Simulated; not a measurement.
The astatine ion At+ inside a hard spherical wall (all orbitals vanish at R), configuration held at [Hg] 6p4 and not refilled when levels cross. All-electron calculation, scalar-relativistic Kohn-Sham, PBEsol, spin-polarised, spherical densities, point nucleus; open shells are filled with parallel spins first (spin-orbit coupling, left out, can overturn this in heavy ions). Program: a radial shooting solver on a logarithmic mesh with Libxc functionals. Eigenvalues in eV for spin up, with the zero of energy where the potential of the charges vanishes at infinity; a dash marks a level that is unbound or too diffuse for the functional's potential to be trusted. A positive occupied level is held by the wall or, in an anion where self-interaction has pushed it up, behind a barrier. The pressure on the wall is -dE/dV.

R (bohr)  E (hartree)  kinetic (hartree)    e(5p)    e(5d)    e(6s)    e(6p)  e(7s, empty)  e(6d, empty)  pressure (GPa)
free      -22861.6302          26134.546  -125.78  -48.628  -28.438  -15.079        -5.540             -               0
15        -22861.6302          26134.546  -125.78  -48.628  -28.438  -15.079        -5.540        -3.927        < 0.0001
12        -22861.6302          26134.546  -125.78  -48.627  -28.438  -15.079        -5.527        -3.913        < 0.0001
8         -22861.6299          26134.550  -125.76  -48.607  -28.421  -15.063        -4.988        -3.561          0.0231
7         -22861.6281          26134.569  -125.68  -48.536  -28.361  -15.003        -4.203        -3.117           0.177
6         -22861.6182          26134.658  -125.39  -48.251  -28.131  -14.754        -2.276        -2.078            1.35
5         -22861.5636          26135.051  -124.36  -47.257  -27.337  -13.799         2.773         0.569            10.6
4         -22861.2609          26136.791  -121.08  -44.154  -24.688  -10.201        17.351         8.141            93.6
2.5       -22855.4688          26162.111  -98.237  -22.712    3.697   29.123        131.47        69.914            4910
2         -22842.2833          26213.093  -70.916    5.765   55.531   95.605        284.47        156.37           27900

Time and hardware: 10 timed runs behind this needed 0.39 to 0.46 s of wall time each (median 0.43 s), on one thread (processor not recorded).
